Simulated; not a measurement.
C$_{2}$H$_{5}$ClIn, SMILES `[CH2][In]([CH3])[Cl]` radical, relaxed with UKS PBE0-D4/def2-TZVP from a GFN2-xTB geometry. The force threshold is 0.005 eV/Å; the program also tests the step.

The species carries charge 0 and has multiplicity 2. In: def2 effective core potential.

Start:

```xyz
9

C    -1.376    1.789    0.233
In   -0.240   -0.054    0.483
C     1.301   -1.117   -0.729
Cl   -0.772   -1.129    2.459
H    -2.059    2.102    1.011
H    -1.495    2.283   -0.721
H     1.453   -2.088   -0.263
H     0.958   -1.238   -1.754
H     2.229   -0.548   -0.718
```

| step | energy (eV) | largest force (eV/Å) | largest move (Å) |
| --- | --- | --- | --- |
| 1 | -19846.2067 | 1.267 | 0.000 |
| 2 | -19846.2603 | 1.052 | 0.195 |
| 3 | -19846.3071 | 0.710 | 0.118 |
| 4 (rejected) | -19846.2941 | 0.323 | 0.200 |
| 5 | -19846.3265 | 0.103 | 0.100 |
| 6 | -19846.3281 | 0.043 | 0.036 |
| 7 | -19846.3283 | 0.026 | 0.019 |
| 8 | -19846.3283 | 0.023 | 0.005 |
| 9 | -19846.3284 | 0.007 | 0.014 |
| 10 | -19846.3284 | 0.012 | 0.015 |
| 11 (rejected) | -19846.3274 | 0.104 | 0.086 |
| 14 | -19846.3287 | 0.015 | 0.019 |
| 17 | -19846.3289 | 0.008 | 0.037 |
| 20 | -19846.3290 | 0.004 | 0.003 |
| 23 (rejected) | -19846.3268 | 0.175 | 0.110 |
| 26 | -19846.3293 | 0.034 | 0.055 |
| 29 | -19846.3298 | 0.025 | 0.029 |
| 32 | -19846.3298 | 0.012 | 0.003 |
| 35 | -19846.3300 | 0.048 | 0.042 |
| 38 | -19846.3303 | 0.019 | 0.029 |
| 41 (rejected) | -19846.3304 | 0.046 | 0.045 |
| 44 | -19846.3306 | 0.014 | 0.024 |
| 47 | -19846.3307 | 0.024 | 0.003 |
| 50 | -19846.3308 | 0.016 | 0.032 |
| 51 | -19846.3308 | 0.005 | 0.003 |

End:

```xyz
9

C    -1.476    1.631    0.158
In   -0.181    0.000    0.432
C     1.240   -1.094   -0.717
Cl   -0.374   -0.822    2.638
H    -2.112    1.980    0.965
H    -1.571    2.181   -0.774
H     0.976   -2.151   -0.687
H     1.272   -0.752   -1.751
H     2.225   -0.973   -0.264
```

Run time 4 min (4 threads of an Arm Neoverse V1 on a shared host); peak host memory 0.59 GiB.
